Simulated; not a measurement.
Two structures, one formula

The two ends of one reaction step of CH5AlO2S, closed shell (PBE0-D4/def2-TZVP).

A:

Al1  (-1.316, -0.225, 0.823)
O2  (-0.038, 0.701, -0.221)
C3  (1.225, 0.342, -0.805)
S4  (-2.806, 1.046, 1.345)
H5  (-0.292, 1.628, -0.321)
O6  (-0.502, -1.718, 0.781)
H7  (2.021, 0.926, -0.344)
H8  (1.191, 0.514, -1.881)
H9  (1.358, -0.715, -0.594)
H10  (-0.840, -2.498, 1.217)
(Å)

B:

```
10
angstrom
Al -0.8508 -0.2069 0.5235
O 0.3154 0.6260 -0.3443
C 1.5431 0.2906 -0.9278
S -2.6066 0.8818 1.1984
H -2.1603 2.0230 0.6444
O -0.6389 -1.8499 0.8498
H 2.3429 0.8952 -0.4880
H 1.5143 0.4983 -2.0024
H 1.7972 -0.7664 -0.7898
H -1.2564 -2.3917 1.3364
```

Computed with an electronic-structure code (basis: def2-TZVPP); correlated methods freeze the cores. B3LYP uses VWN-RPA correlation.

Which structure is lower at CCSD(T), and by how much? (An estimate is asked for; the value comes from the calculation.)

Computed: B, by 27.70 kcal/mol (electronic energy, against the other). By their contacts, A is CH₅AlO₂S ([CH3][OH][Al]([OH])[S]) and B is CH₅AlO₂S ([CH3][O][Al]([OH])[SH]).

All methods give the same order:

| method | E(B) − E(A) (kcal/mol) |
| --- | --- |
| SPW92 | -24.22 |
| PBE-D4 | -25.86 |
| BLYP-D4 | -27.11 |
| r2SCAN-D4 | -26.83 |
| B97M-V | -26.62 |
| PBE0-D4 | -26.50 |
| B3LYP-D4 | -27.59 |
| r2SCAN0-D4 | -26.96 |
| BHLYP-D4 | -28.16 |
| CAM-B3LYP-D4 | -28.60 |
| wB97X-V | -28.81 |
| wB97M-V | -27.10 |
| B2PLYP | -27.69 |
| PBE-QIDH | -27.21 |
| RPA on PBE | -28.61 |
| HF | -28.95 |
| MP2 | -27.50 |
| CCSD | -28.48 |
| CCSD(T) | -27.70 |

No T1 diagnostic of these runs exceeds 0.013.

Labels in which every atom is bracketed show which atoms are joined, not bond orders.

For scale, one of the runs: CCSD(T)/def2-TZVPP, 247 basis functions, launched by `dft run in.yaml --threads 4 --pin off --events-out ev --progress --plain --max-ram 9574MiB`. Hardware: 4 CPU threads of an Intel Xeon, shared host. Wall time 2.6 min; peak host memory 5 GiB.
